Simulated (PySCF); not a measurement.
C5H14AlN.
Geometry (PBE0-D3(BJ)/def2-SVP, Å), atoms numbered from 1 in this order:
```
atom  x, y, z in Å
C1    -1.2548    1.4546   -0.2169
N2    -0.4091    0.2967    0.0800
C3    -1.2194   -0.7782    0.6627
C4     0.3043   -0.1691   -1.1337
C5     1.4678   -1.0806   -0.7653
C6     2.3771   -0.3903    0.2599
Al7    1.1755    0.7583    1.3775
H8    -2.0341    1.1954   -0.9559
H9    -0.6368    2.2727   -0.6089
H10   -1.7410    1.8032    0.7047
H11   -1.7079   -0.4157    1.5762
H12   -0.5832   -1.6284    0.9386
H13   -1.9870   -1.1197   -0.0549
H14   -0.4151   -0.6460   -1.8262
H15    0.6960    0.7316   -1.6340
H16    1.0746   -2.0280   -0.3584
H17    1.9879   -1.3609   -1.6985
H18    3.1019    0.2586   -0.2634
H19    2.9741   -1.1303    0.8161
H20    0.6320    0.2337    2.7972
H21    1.3103    2.3513    1.1928
```

Theory: TDDFT B3LYP/def2-SVPD, vertical, gas phase, core orbitals frozen in the response in PySCF.

Computed singlets:

```
state  E (eV)       f
   S1    5.82   0.011
   S2    6.18   0.030
   S3    6.26   0.020
   S4    6.53   0.016
   S5    6.59   0.016
   S6    6.76  0.0025
   S7    6.99  0.0001
   S8    7.02  0.0014
   S9    7.19   0.093
  S10    7.29  0.0012
```

Task: Build the mean polarisability up from these states and compare it with the full response value.

Result: Each state adds f / ΔE² (ΔE in hartree, 27.2114 eV).

| state | f/ΔE² (au) | running sum (au) | running share of α (%) |
| --- | --- | --- | --- |
| S1 | 0.25 | 0.25 | 0.3 |
| S2 | 0.58 | 0.82 | 0.8 |
| S3 | 0.38 | 1.20 | 1.2 |
| S4 | 0.28 | 1.48 | 1.5 |
| S5 | 0.27 | 1.76 | 1.8 |
| S6 | 0.04 | 1.80 | 1.8 |
| S7 | 0.00 | 1.80 | 1.8 |
| S8 | 0.02 | 1.82 | 1.9 |
| S9 | 1.33 | 3.15 | 3.2 |
| S10 | 0.02 | 3.17 | 3.2 |

The full response gives 97.76 au (14.49 Å³), so 94.6 au comes from the higher roots of the same equations.

Task: By how much does the contribution of these states grow at 632.8 nm?

Result: With ω = 0.0720 hartree each state's term in the mean polarisability goes from f / ΔE² to f / (ΔE² − ω²); the sum over all 10 states goes from 3.17 to 3.47 au, a rise of 0.31 au.

The largest single term belongs to S9, which also has the largest f.

A one-level model with all 42 active electrons at a single energy would need ΔE = √(N/α) = 17.8 eV to give this α, against S1 at 5.82 eV.

Time: 4.4 min wall. Hardware: one thread of an Arm Neoverse V1, shared host.

One conformer stands for the species.
